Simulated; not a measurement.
Relaxation path of H4Si4 (drawn as [SiH]#[Si][Si][SiH3]; pre-relaxed with PBE0/def2-TZVP). Method: frozen-core MP2/def2-TZVP, restricted.

```xyz
8

Si    -0.0361     1.8987     0.2093
Si     1.7578     0.9934    -0.7943
Si     2.5612    -0.2223     0.8358
Si    -1.2657    -0.1257    -0.0015
H      1.6132    -0.7779    -0.3554
H     -0.9095    -1.0625    -1.1022
H     -2.7352     0.1166    -0.0860
H     -0.9857    -0.8203     1.2943
```
Charge 0, spin multiplicity 1.

Energy above the end point at the optimiser's evaluations (trial steps that it rejected included):

(evaluation, kcal/mol): (1, 28.42); (2, 28.21); (3, 28.13); (5, 28.10); (6, 28.04); (7, 27.96); (8, 27.91); (9, 27.85); (11, 27.78); (12, 27.76); (13, 27.74); (14, 27.72); (15, 27.70); (17, 27.37); (18, 25.31); (19, 19.60); (20, 14.24); (22, 7.29); (23, 4.36); (24, 2.53); (25, 1.11); (26, 0.87); (28, 0.23); (29, 0.09); (30, 0.04); (31, 0.02); (32, 0.01); (34, 0.00); (35, 0.00); (36, 0.00)

Distances along the way (Å):

| evaluation | Si1–Si3 | Si2–H5 |
|---|---|---|
| 1 | 3.41 | 1.83 |
| 8 | 3.23 | 1.73 |
| 15 | 2.96 | 1.75 |
| 22 | 2.37 | 1.70 |
| 29 | 2.34 | 1.74 |
| 36 | 2.34 | 1.71 |

Outcome: it rearranges (formed Si1–Si3; H5 bridges Si2 and Si3 from the start); minimum (Cs). On the way the run lingered on a plateau 28.1 kcal/mol above its end. Another start of this set ends 5.77 kcal/mol lower at this level ([SiH]1=[SiH][SiH]=[SiH]1; D2d).
